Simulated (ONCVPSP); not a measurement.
An odd input for ONCVPSP 4.0.1 (Se (Z = 34))

Command:

```bash
oncvpsp.x < Se.dat > Se.out
```

Input:

```
# ATOM AND REFERENCE CONFIGURATION
# atsym  z   nc   nv     iexc    psfile
  Se 34.00    6    2  -116133      upf
#
#   n    l    f
    1    0    2.00
    2    0    2.00
    2    1    6.00
    3    0    2.00
    3    1    6.00
    3    2   10.00
    4    0    2.00
    4    1    4.00
#
# PSEUDOPOTENTIAL AND OPTIMIZATION
# lmax
    1
#
#   l,   rc,      ep,       ncon, nbas, qcut
    0    1.25    0.00    4    5    6.00
    1    1.40    0.00    4    7    6.50
#
# LOCAL POTENTIAL
# lloc, lpopt,  rc(5),   dvloc0
    4    5    1.15    0.00
#
# VANDERBILT-KLEINMAN-BYLANDER PROJECTORs
# l, nproj, debl
    0    1    0.60
    1    1    0.40
#
# MODEL CORE CHARGE
# icmod, fcfact, rcfact
    1    0.70    0.00
#
# LOG DERIVATIVE ANALYSIS
# epsh1, epsh2, depsh
   -2.00    5.00    0.02
#
# OUTPUT GRID
# rlmax, drl
    6.00    0.01
#
# TEST CONFIGURATIONS
# ncnf
    4
# nvcnf
#   n    l    f
    2
    4    0    2.00
    4    1    3.00
#
    2
    4    0    2.00
    4    1    2.00
#
    2
    4    0    2.00
    4    1    1.00
#
    2
    4    0    1.00
    4    1    5.00
#
```

This is an input that runs to its end, with one change: nbas of l = 0 set to 5. The unchanged file is no sound one. Note: ghosts flagged at negative energy: s at -23.8 eV; no localised positive-energy state flagged. A true bound ghost makes a file unfit for plane-wave use.

Task: How does the run end?

Result: The program refuses the input: "test_data: must have ncon+2 <= nbas <= ncon+5, l= 0".

```
ONCVPSP  (Optimized Norm-Conservinng Vanderbilt PSeudopotential)
scalar-relativistic version 4.0.1

test_data: must have ncon+2 <= nbas <= ncon+5, l=   0
ERROR: test_data found   1 ERROR; stopping
```
